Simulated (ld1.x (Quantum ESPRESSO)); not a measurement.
# Pseudopotential generation for lutetium: RRKJ, PBE, scalar-relativistic.

lutetium, norm-conserving RRKJ (Kleinman–Bylander form), made with ld1.x (Quantum ESPRESSO) 7.5 (PBE, scalar-relativistic). Core [Kr] 4d10, reference 4f14 5s2 5p6 5d1 6s2 6p0. Waves: 5s (bound): rc 1.65 bohr; 5p (bound): rc 1.30 bohr; 5d (bound): rc 2.20 bohr; 4f (bound): rc 0.55 bohr. Local part: all-electron potential smoothed inside 0.70 bohr (lloc = -2). Core correction: none. rho0 = 0.02.

Occupied shells without a wave of their own: 6s. They enter only through the test configuration that unscreens the potential.

All-electron outer shells of the reference configuration (PBE, scalar-relativistic, ld1.x):

| shell | level (eV) | outermost node (bohr) | outermost maximum (bohr) |
| --- | --- | --- | --- |
| 4p | -358.18 | 0.25 | 0.47 |
| 4d | -191.92 | 0.23 | 0.48 |
| 5s | -61.06 | 0.57 | 1.04 |
| 5p | -31.66 | 0.61 | 1.19 |
| 4f | -9.62 | – | 0.47 |
| 6s | -4.66 | 1.41 | 3.08 |
| 5d | -1.75 | 0.68 | 1.84 |
| 6p | -1.34 | 1.73 | 4.26 |

Task: Does this generation succeed?

Result: No. ld1.x (Quantum ESPRESSO) 7.5 stopped with "compute_phi: phi has nodes before r_c": the RRKJ expansion in Bessel functions gave a pseudo-wave with a node inside its radius. Before that it printed "This function has    1 nodes for 0 < r <    1.300".

Run time: the calculation behind this lasted 0.16 s of wall time on one thread (processor not recorded).
